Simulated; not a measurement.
Isoelectronic series with 2 electrons, each ion in its NIST ground configuration. Calculated with a radial shooting solver on a logarithmic mesh with Libxc functionals: scalar-relativistic Kohn-Sham, PBE, spin-polarised, spherical densities, finite nucleus; Fermi nuclear charge, rms radius of each element as measured or else 0.836 A^(1/3) + 0.57 fm. Total energies (hartree) and orbital eigenvalues (eV):

| ion | configuration | E (hartree) | 1s |
|---|---|---|---|
| Am93+ | [He] | -10396.0528 | -139695.5 |
| Cm94+ | [He] | -10659.5325 | -143250.2 |
| Bk95+ | [He] | -10927.8359 | -146870.1 |
| Cf96+ | [He] | -11201.3541 | -150560.3 |
| Es97+ | [He] | -11480.5231 | -154326.8 |
| Fm98+ | [He] | -11765.1692 | -158167.0 |
| Md99+ | [He] | -12055.8524 | -162088.7 |
| No100+ | [He] | -12352.5544 | -166091.4 |
| Lr101+ | [He] | -12655.0494 | -170172.2 |
| Rf102+ | [He] | -12964.2991 | -174344.0 |
| Db103+ | [He] | -13280.1327 | -178604.5 |
| Sg104+ | [He] | -13602.7603 | -182956.5 |
| Bh105+ | [He] | -13932.4034 | -187402.9 |

Cost: 13 timed runs behind this needed 0.04 to 0.08 s of wall time each (median 0.05 s), on one thread (processor not recorded).
